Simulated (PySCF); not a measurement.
These 9 structures share the formula C7H14Ge. The calculation used PySCF, PBE0-D3(BJ)/def2-SVP geometry optimisation, gas phase. One conformer each; no zero-point energy, no entropy. No frequencies were run at this level. Point groups hold within 0.08 Å.

Problem. Order them by energy at this level, lowest first, and give relative energies in kJ/mol.
A. `[CH2:1]=[CH:2][CH2:3][Ge@H:4]1[CH2:5][C@@H:6]([CH3:7])[CH2:8]1` with C1–C2–C3–Ge4 102°, C2–C3–Ge4–C5 -167°, C3–Ge4–C5–C6 132°, Ge4–C5–C6–C7 -148°, C5–C6–C8–Ge4 22°, C3–Ge4–C8–C6 -133°
B. `[GeH3:1][C@@H:2]1[CH2:3][C@H:4]1[CH:5]1[CH2:6][CH2:7][CH2:8]1` with C3–C4–C5–C6 160°, Ge1–C2–C3–C4 -109°, C2–C3–C4–C5 -109°, C4–C5–C6–C7 142°, C5–C6–C7–C8 -19°
C. `[CH2:1]=[CH:2][C@@H:3]1[CH2:4][CH2:5][CH2:6][Ge@H:7]1[CH3:8]` with C1–C2–C3–C4 -132°, C2–C3–C4–C5 -163°, C3–C4–C5–C6 53°, C4–C5–C6–Ge7 -37°, C5–C6–Ge7–C8 -104°
D. `[CH2:1]=[CH:2][CH2:3][Ge@H:4]1[CH2:5][C@H:6]([CH3:7])[CH2:8]1` with C1–C2–C3–Ge4 100°, C2–C3–Ge4–C5 -161°, C3–Ge4–C5–C6 91°, Ge4–C5–C6–C7 148°, C5–C6–C8–Ge4 -22°, C3–Ge4–C8–C6 -94°
E. `[CH2:1]1[CH2:2][CH:3]([CH:4]2[CH2:5][GeH2:6][CH2:7]2)[CH2:8]1` with C2–C3–C4–C5 69°, C8–C1–C2–C3 1°, C1–C2–C3–C4 118°, C3–C4–C5–Ge6 148°, C4–C5–Ge6–C7 -18°
F. `[CH3:1][CH:2]([CH3:3])[GeH:4]1[CH2:5][CH:6]=[CH:7][CH2:8]1` with C1–C2–Ge4–C5 175°
G. `[CH2:1]=[CH:2][C@@H:3]1[GeH2:4][CH2:5][C@H:6]1[CH2:7][CH3:8]` with C1–C2–C3–Ge4 -122°, C5–C6–C7–C8 -63°, C2–C3–Ge4–C5 -140°, C3–Ge4–C5–C6 18°, Ge4–C5–C6–C7 -149°, C2–C3–C6–C5 149°
H. `[CH2:1]=[C:2]([CH3:3])[C@H:4]1[CH2:5][CH2:6][CH2:7][GeH2:8]1` with C1–C2–C4–C5 133°, C2–C4–C5–C6 166°, C4–C5–C6–C7 -54°, C5–C6–C7–Ge8 38°, C6–C7–Ge8–C4 -13°
I. `[CH2:1]=[C:2]([CH3:3])[C@@H:4]1[CH2:5][CH2:6][GeH2:7][CH2:8]1` with C1–C2–C4–C5 -125°, C2–C4–C5–C6 179°, C4–C5–C6–Ge7 39°, C5–C6–Ge7–C8 -13°, C6–Ge7–C8–C4 -14°

Solution. F (0.0), C (5.6), H (18.2), I (19.0), D (83.0), A (83.1), G (92.4), E (98.9), B (124.3).

As drawn, the lowest has a C=C bond outside aromatic rings, which the highest lacks; the highest has a three-membered ring and a four-membered ring, which the lowest lacks. Neighbours about 10 kJ/mol apart or less (C[CH](C)[GeH]1[CH2]C=C[CH2]1 and C=C[C@@H]1CC[CH2][Ge@H]1[CH3]; C=C(C)[C@H]1CC[CH2][GeH2]1 and C=C(C)[C@@H]1C[CH2][GeH2][CH2]1; C=C[CH2][Ge@H]1[CH2][C@H](C)[CH2]1 and C=C[CH2][Ge@H]1[CH2][C@@H](C)[CH2]1; C=C[CH2][Ge@H]1[CH2][C@@H](C)[CH2]1 and C=C[C@@H]1[GeH2][CH2][C@H]1CC; others) can change places with a better method, another conformer or zero-point energy. C=C[CH2][Ge@H]1[CH2][C@H](C)[CH2]1 and C=C[CH2][Ge@H]1[CH2][C@@H](C)[CH2]1 are stereoisomers, 0.1 kJ/mol apart in the conformers taken.

| SMILES | E (Eh) | E rel (kJ/mol) | dipole (D) | point group | A, B, C (MHz) |
| --- | --- | --- | --- | --- | --- |
| C[CH](C)[GeH]1[CH2]C=C[CH2]1 | -2351.12900 | 0.0 | 0.50 | C1 | 2429, 1075, 1045 |
| C=C[C@@H]1CC[CH2][Ge@H]1[CH3] | -2351.12688 | 5.6 | 1.01 | C1 | 1837, 1269, 864.8 |
| C=C(C)[C@H]1CC[CH2][GeH2]1 | -2351.12206 | 18.2 | 1.04 | C1 | 2156, 1057, 866.3 |
| C=C(C)[C@@H]1C[CH2][GeH2][CH2]1 | -2351.12178 | 19.0 | 0.55 | C1 | 3108, 730.5, 694.3 |
| C=C[CH2][Ge@H]1[CH2][C@H](C)[CH2]1 | -2351.09739 | 83.0 | 0.46 | C1 | 2791, 849.1, 742.9 |
| C=C[CH2][Ge@H]1[CH2][C@@H](C)[CH2]1 | -2351.09734 | 83.1 | 0.45 | C1 | 3214, 783.5, 704.9 |
| C=C[C@@H]1[GeH2][CH2][C@H]1CC | -2351.09382 | 92.4 | 0.62 | C1 | 1494, 1093, 668.5 |
| C1CC(C2[CH2][GeH2][CH2]2)C1 | -2351.09133 | 98.9 | 0.42 | Cs | 4530, 615.6, 569.5 |
| [GeH3][C@@H]1C[C@H]1C1CCC1 | -2351.08166 | 124.3 | 0.87 | C1 | 3771, 538.3, 495.7 |

Problem. How do the relative energies change in single points at PBE0/pcSseg-1 (no added dispersion term) on the same geometries?

Solution. 
```json
{"SMILES": "C[CH](C)[GeH]1[CH2]C=C[CH2]1", "PBE0-D3(BJ)/def2-SVP (kJ/mol)": "0.0", "PBE0/pcSseg-1 (kJ/mol)": "0.0", "shift": "0.0"}
{"SMILES": "C=C[C@@H]1CC[CH2][Ge@H]1[CH3]", "PBE0-D3(BJ)/def2-SVP (kJ/mol)": "5.6", "PBE0/pcSseg-1 (kJ/mol)": "3.4", "shift": "-2.2"}
{"SMILES": "C=C(C)[C@H]1CC[CH2][GeH2]1", "PBE0-D3(BJ)/def2-SVP (kJ/mol)": "18.2", "PBE0/pcSseg-1 (kJ/mol)": "21.3", "shift": "+3.1"}
{"SMILES": "C=C(C)[C@@H]1C[CH2][GeH2][CH2]1", "PBE0-D3(BJ)/def2-SVP (kJ/mol)": "19.0", "PBE0/pcSseg-1 (kJ/mol)": "21.2", "shift": "+2.2"}
{"SMILES": "C=C[CH2][Ge@H]1[CH2][C@H](C)[CH2]1", "PBE0-D3(BJ)/def2-SVP (kJ/mol)": "83.0", "PBE0/pcSseg-1 (kJ/mol)": "79.0", "shift": "-4.0"}
{"SMILES": "C=C[CH2][Ge@H]1[CH2][C@@H](C)[CH2]1", "PBE0-D3(BJ)/def2-SVP (kJ/mol)": "83.1", "PBE0/pcSseg-1 (kJ/mol)": "78.3", "shift": "-4.8"}
{"SMILES": "C=C[C@@H]1[GeH2][CH2][C@H]1CC", "PBE0-D3(BJ)/def2-SVP (kJ/mol)": "92.4", "PBE0/pcSseg-1 (kJ/mol)": "91.2", "shift": "-1.2"}
{"SMILES": "C1CC(C2[CH2][GeH2][CH2]2)C1", "PBE0-D3(BJ)/def2-SVP (kJ/mol)": "98.9", "PBE0/pcSseg-1 (kJ/mol)": "106.3", "shift": "+7.4"}
{"SMILES": "[GeH3][C@@H]1C[C@H]1C1CCC1", "PBE0-D3(BJ)/def2-SVP (kJ/mol)": "124.3", "PBE0/pcSseg-1 (kJ/mol)": "129.1", "shift": "+4.8"}
```

Each column counts from its own lowest isomer. The lowest isomer stays, but the order above it changes; the largest shift is 7.4 kJ/mol.

Wall times with 22 atoms in the input: PBE0/pcSseg-1 NMR shielding (9 runs), 58 s to 2.1 min each; PBE0-D3(BJ)/def2-SVP geometry optimisation (9 runs), 3.6 to 14 min each. They ran on one thread of various Arm Neoverse and Intel Xeon processors (where recorded). Each time covers all that its run computed. Some hosts were shared, so the times are rough.
